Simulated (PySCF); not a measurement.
HClSi, charge +1, doublet, geometry from GFN2-xTB (a state made from the parent by changing its charge; the spin is typed, not shown lowest); MP2/def2-SV(P) in PySCF.

Starting point, a job that works:

Here is a job for PySCF.
```python
from pyscf import gto, scf, mp

mol = gto.Mole()
mol.atom = '''
    Si    0.861351   -0.219520    0.442743
    H     2.208714   -0.511862   -0.052597
    Cl   -0.839272    0.210890   -0.361518
'''
mol.basis = 'def2-sv(p)'
mol.charge = 1
mol.spin = 1
mol.verbose = 4
mol.build()

mf = scf.UHF(mol)
mf.kernel()

pt = mp.MP2(mf)
pt.kernel()
print('E(MP2) = %.10f' % pt.e_tot)
```

It converges to -748.65977 Eh.

Edit:
```diff
 mol.spin = 1
+mol.max_memory = 4
 mol.build()
```

### Question
What does the program do after this edit?

### Answer
max_memory was typed in GB, but PySCF reads MB. The program accepts it and gives the same energy as the correct input, -748.65977 Eh, so here the slip does no harm.

Edit:
```diff
 mol.spin = 1
+mol.unit = 'Bohr'
 mol.build()
```

### Question
Predict the outcome of the edited job.

### Answer
unit='Bohr' was typed over coordinates in ångström. The run ends without an error, but with the wrong result: -745.44503 Eh against -748.65977 Eh for the correct input (3.21 Eh). Signs: nuclear repulsion 138.28 Eh in place of 73.18 Eh; <S^2> 0.75 in place of 0.76; MP2 correlation energy -0.1916 Eh in place of -0.2041 Eh.

Edit:
```diff
 mol.atom = '''
-    Si    0.861351   -0.219520    0.442743
-    H     2.208714   -0.511862   -0.052597
-    Cl   -0.839272    0.210890   -0.361518
+Sl    0.86135093   -0.21951955    0.44274278
+H     2.20871354   -0.51186238   -0.05259738
+Cl   -0.83927215    0.21089035   -0.36151774
 '''
```

### Question
What does the program do after this edit?

### Answer
The element symbol of atom 1 was typed as Sl. The program stops before any SCF cycle: `RuntimeError: Unsupported atom symbol SL`.

Edit:
```diff
 mf = scf.UHF(mol)
-mf.kernel()
```

### Question
What does the program do after this edit?

### Answer
The SCF wasn't run ahead of the correlated step. The program accepts it and gives the same energy as the correct input, -748.65977 Eh, so here the slip does no harm.
